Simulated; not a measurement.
All-electron atom: Pu II in [Rn] 5f6 6f1 (not the ground configuration).

Calculated with a radial shooting solver on a logarithmic mesh with Libxc functionals: scalar-relativistic Kohn-Sham, SCAN, spin-unpolarised, spherical densities, finite nucleus; meta-GGA in the generalised Kohn-Sham scheme; Fermi nuclear charge, rms radius 5.8948 fm.

Energy parts (eV):
total: -804178.90
kinetic: 953094.71
electron-nucleus: -2041568.26
Hartree: 297680.25
exchange-correlation: -13385.61

Orbitals (lengths in bohr, moments of r in powers of bohr; r(max) is where P^2 peaks):
orbital  occ.  eigenvalue (eV)      <r>    r(max)      <r^2>       <r^4>
1s          2        -122315.2  0.01322  0.007815  0.0002464   1.748e-07
2s          2        -23104.70  0.05546   0.04669   0.003667  0.00002365
2p          6        -19058.53  0.05199   0.04015   0.003316  0.00002200
3s          2        -5897.032   0.1431    0.1323    0.02346   0.0008316
3p          6        -4775.104   0.1478    0.1355    0.02538    0.001009
3d         10        -3828.267   0.1347    0.1111    0.02121   0.0007837
4s          2        -1536.227   0.3092    0.2945     0.1078     0.01659
4p          6        -1168.703   0.3337    0.3154     0.1264     0.02324
4d         10        -807.3163   0.3460    0.3184     0.1377     0.02911
4f         14        -429.6962   0.3405    0.2759     0.1355     0.03248
5s          2        -350.8221   0.6404    0.6088     0.4579      0.2932
5p          6        -236.3094   0.7207    0.6774     0.5826      0.4839
5d         10        -117.3281   0.8432    0.7610     0.8075      0.9866
5f          6         -11.7665    1.385    0.9986      2.397       13.47
6s          2         -59.2989    1.421     1.293      2.257       7.353
6p          6         -32.6770    1.767     1.562      3.509       18.40
6f          1          -2.3476    9.080     8.253      91.59       12140

The highest occupied level is 6f at -2.348 eV. The density falls to 0.001 e/bohr^3 at r = 3.79 bohr. The electron density at the nucleus is 8.022e+06 e/bohr^3 (large components only). Summed over all electrons, <r^2> = 148.7 bohr^2, which gives a Langevin (diamagnetic) susceptibility term of -118 x 10^-6 cm^3/mol.

Timing: the run behind this took 0.18 s (wall time) on one thread (processor not recorded).
